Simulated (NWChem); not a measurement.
```csv
,SMILES,formula,geometry optimised at
A,I[Si]I,"SiI2, singlet",PBE0/def2-SVP
B,[SiH3]C1=CCO1,C3H6OSi,B3LYP/6-31G* (spherical d)
C,[OH][Na],NaOH,PBE0-D3(BJ)/def2-TZVP
D,I,HI,PBE0/def2-SVP
```

Question: Rank by lowest singlet excitation energy, lowest first, as NWChem gives it at PBE/def2-SVP, TDA; def2 core potentials past Kr. Flexible species stand in one conformer each, which need not be the lowest.

Answer: C (1.52 eV), A (2.57 eV), D (5.40 eV), B (5.66 eV)
